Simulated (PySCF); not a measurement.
Spectrum to structure. Method used: PySCF 2.14.0, density-fitted response routines, TDDFT B3LYP/def2-SVPD, vertical, gas phase, core orbitals frozen in the response. Geometries: PBE0-D3(BJ)/def2-SVP, one conformer each. Relativistic effects are left out although some hold elements past zinc.

```json
{"state": "S1", "E (eV)": "4.14", "f": "0.013"}
{"state": "S2", "E (eV)": "4.22", "f": "0.0026"}
{"state": "S3", "E (eV)": "4.68", "f": "0.0018"}
{"state": "S4", "E (eV)": "4.72", "f": "0.017"}
{"state": "S5", "E (eV)": "5.20", "f": "0.0053"}
{"state": "S6", "E (eV)": "5.38", "f": "0.020"}
{"state": "S7", "E (eV)": "5.41", "f": "0.047"}
{"state": "S8", "E (eV)": "5.60", "f": "0.014"}
{"state": "S9", "E (eV)": "5.64", "f": "0.035"}
{"state": "S10", "E (eV)": "5.69", "f": "0.017"}
```

Orbital energies (eV): HOMO-3 -9.24, HOMO-2 -7.24, HOMO-1 -5.82, HOMO -5.75, LUMO -0.77, LUMO+1 -0.22, LUMO+2 0.26.

Problem. Which structure fits? All have the formula C6H11PSe.
A. `CCC1=CC[P@@H](=[Se])C1`
B. `CC1=C(C)[P@@H](=[Se])CC1`
C. `[Se]=[P@]12CC[C@H](CC1)C2`

Solution. B. Its S1, at 4.14 eV, is the lowest among the candidates; the nearest of the others has S1 at 4.52 eV. S1 is HOMO→LUMO (77%), HOMO-1→LUMO (20%). Löwdin shares by element: HOMO selenium 77%, phosphorus 16%; LUMO carbon 51% or more, phosphorus 11%, selenium 6% (atoms not listed hold the other 32%). At the same level the other candidates give, for their lowest levels:
- `[Se]=[P@]12CC[C@H](CC1)C2`: 4.80 eV (f 0.003); 4.82 eV (f 0.004); 5.10 eV (f 0.037); 5.18 eV (f 0.060); 5.50 eV (f 0.020); T1 4.41 eV; HOMO -5.75, LUMO -0.18 eV
- `CCC1=CC[P@@H](=[Se])C1`: 4.52 eV (f 0.000); 4.59 eV (f 0.025); 4.75 eV (f 0.001); 4.86 eV (f 0.019); 5.21 eV (f 0.028); T1 4.17 eV; HOMO -5.91, LUMO -0.63 eV
Triplets come from the Tamm–Dancoff approximation.

Timing: 3 timed runs behind this (TDDFT B3LYP/def2-SVPD; inputs of 19 atoms) took 3.1 to 11 min of wall time each, on one thread of Arm Neoverse N1 or Arm Neoverse V1. The hosts were shared with other jobs.
